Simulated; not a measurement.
Results of a calculation; reference values are marked as such.
Species: Pu5+. Configuration: [Rn] 5f3 (the NIST ground configuration).

Level of theory: Dirac Kohn-Sham, PBE, spin-unpolarised, spherical densities, point nucleus; open shells fill j = l - 1/2 first (a radial shooting solver on a logarithmic mesh with Libxc functionals).

Energy parts (hartree):
total: -29687.4873
kinetic: 36897.5592
electron-nucleus: -76926.9935
Hartree: 10838.2257
exchange-correlation: -496.2787

Orbitals (lengths in bohr, moments of r in powers of bohr; <r^-3> diverges for s and p1/2):
| orbital | occ. | eigenvalue (hartree) | <r^-3> |
|---|---|---|---|
| 1s1/2 | 2 | -4489.447 | - |
| 2s1/2 | 2 | -847.0758 | - |
| 2p1/2 | 2 | -817.1459 | - |
| 2p3/2 | 4 | -660.4142 | 38210 |
| 3s1/2 | 2 | -216.9726 | - |
| 3p1/2 | 2 | -203.4270 | - |
| 3p3/2 | 4 | -167.1051 | 9568 |
| 3d3/2 | 4 | -145.9560 | 1706 |
| 3d5/2 | 6 | -138.6832 | 1296 |
| 4s1/2 | 2 | -57.63260 | - |
| 4p1/2 | 2 | -51.50194 | - |
| 4p3/2 | 4 | -41.92642 | 2555 |
| 4d3/2 | 4 | -32.25631 | 429.5 |
| 4d5/2 | 6 | -30.50886 | 317.4 |
| 4f5/2 | 6 | -17.79086 | 79.43 |
| 4f7/2 | 8 | -17.32675 | 74.13 |
| 5s1/2 | 2 | -14.61772 | - |
| 5p1/2 | 2 | -12.19879 | - |
| 5p3/2 | 4 | -9.86081 | 622.5 |
| 5d3/2 | 4 | -6.32162 | 88.14 |
| 5d5/2 | 6 | -5.96918 | 64.30 |
| 6s1/2 | 2 | -3.83469 | - |
| 6p1/2 | 2 | -3.08116 | - |
| 6p3/2 | 4 | -2.62961 | 118.7 |
| 5f5/2 | 3 | -2.18298 | 8.786 |
| 5f7/2 | 0 | -2.13383 | 8.085 |

The highest occupied level is 5f5/2 at -59.402 eV. The density falls to 0.001 e/bohr^3 at r = 3.24 bohr. For comparison, the ionisation energy in NIST's Atomic Spectra Database is 80 eV (theoretical). In exact Kohn-Sham theory the highest level is minus the ionisation energy, but local and semilocal functionals leave it too shallow, through self-interaction and a potential that decays too fast; potentials with the right tail come closer.

Beside tabulated values, note that spin-unpolarised runs miss the spin-polarisation part of the exchange energy of open shells.

Run time: the run behind this took 0.23 s of wall time on one thread (processor not recorded).
